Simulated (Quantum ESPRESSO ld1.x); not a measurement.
Cm, 96 electrons, occupied as [Rn] 5f7 6d1 7s2 (the NIST ground configuration). Method: Dirac Kohn-Sham, PBE, spin-unpolarised, spherical densities, point nucleus; open shells are shared between the two j in proportion to 2j + 1; speed of light set to 1370.36 atomic units (10 times the physical value, a model run); computed with ld1.x of Quantum ESPRESSO 7.5.

Spin-orbit splittings of the eigenvalues, e(l+1/2) - e(l-1/2), with zeta = 2 splitting/(2l+1) and mean radii in bohr:

| shell | occ. | splitting (eV) | zeta (eV) | <r> j=l-1/2 | <r> j=l+1/2 |
|---|---|---|---|---|---|
| 2p | 6 | 32.96 | 21.97 | 0.05534 | 0.05543 |
| 3p | 6 | 7.517 | 5.011 | 0.1544 | 0.1546 |
| 3d | 10 | 2.105 | 0.8420 | 0.1337 | 0.1338 |
| 4p | 6 | 1.979 | 1.319 | 0.3440 | 0.3443 |
| 4d | 10 | 0.5085 | 0.2034 | 0.3388 | 0.3389 |
| 4f | 14 | 0.1528 | 0.04366 | 0.3225 | 0.3225 |
| 5p | 6 | 0.4897 | 0.3264 | 0.7311 | 0.7318 |
| 5d | 10 | 0.1058 | 0.04230 | 0.8046 | 0.8048 |
| 5f | 7 | 0.01691 | 0.004831 | 1.119 | 1.119 |
| 6p | 6 | 0.07513 | 0.05009 | 1.776 | 1.778 |
| 6d | 1 | 0.006998 | 0.002799 | 2.844 | 2.846 |

Cost: the run behind this needed 1 s of wall time on one thread (processor not recorded).
